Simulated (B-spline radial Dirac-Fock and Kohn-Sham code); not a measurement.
Atomic SCF run for Fm²⁺

ΔSCF core binding energies without Breit or QED terms, calculated with a B-spline atomic structure program. Keys: rel is the Hamiltonian (dirac, or spin-free x2c and nr, where L3 and M5 stand for the whole 2p and 3d shells), method is hf or an exchange,correlation pair (spin-unpolarised, also for the hole states), nuc the nuclear model, radius_factor scales its radius, rmax is the box in bohr, h the logarithmic mesh step, order the B-spline order, points the quadrature points per cell, c_factor scales the speed of light, and damp, ndamp, maxit and tol steer the iteration. The run stops when the commutator error falls below 10·tol·max(1, Z/10), or the numerical noise floor, and the energy has settled to about 1e-8 Ha; the virial ratio is −V/T.

Input (task.json):

```json
{"items": [{"Z": 100, "q": 2, "cfg": [[1, 0, 2], [2, 0, 2], [2, 1, 6], [3, 0, 2], [3, 1, 6], [3, 2, 10], [4, 0, 2], [4, 1, 6], [4, 2, 10], [4, 3, 14], [5, 0, 2], [5, 1, 6], [5, 2, 10], [5, 3, 12], [6, 0, 2], [6, 1, 6]], "A": 257, "rrms": 5.8852, "do": "settings", "holes": ["K", "L3", "M5"],
  "settings": [{"rel": "dirac", "method": "hf", "nuc": "fermi", "radius_factor": 1.0, "rmax": 45.0, "h": 0.3, "order": 9, "points": 10, "c_factor": 1.0, "maxit": 60, "damp": 0.5, "ndamp": 3, "tol": 1e-08}]}]}
```

Command: `python xray2_run.py task.json out`

Ground-state iterations:

```
iter   energy (Ha)        error
   1   -34857.86937905  5.22e+00
   2   -34861.78106637  3.02e-01
   3   -34862.97905287  1.23e-01
   4   -34863.03221856  4.86e-02
   5   -34863.03969530  1.34e-02
   6   -34863.04053115  1.65e-03
   7   -34863.04056152  3.30e-04
   8   -34863.04056377  3.42e-04
   9   -34863.04056576  7.52e-06
  10   -34863.04056577  2.75e-06
  11   -34863.04056577  4.45e-07
```

The ground state converged in 11 iterations, with total energy -34863.04057 Ha, virial ratio 1.77761 and highest orbital energy -25.87 eV. ΔSCF binding energies: K (1s) 142930.4 eV, L3 (2p3/2) 20963.3 eV, M5 (3d5/2) 4521.7 eV.
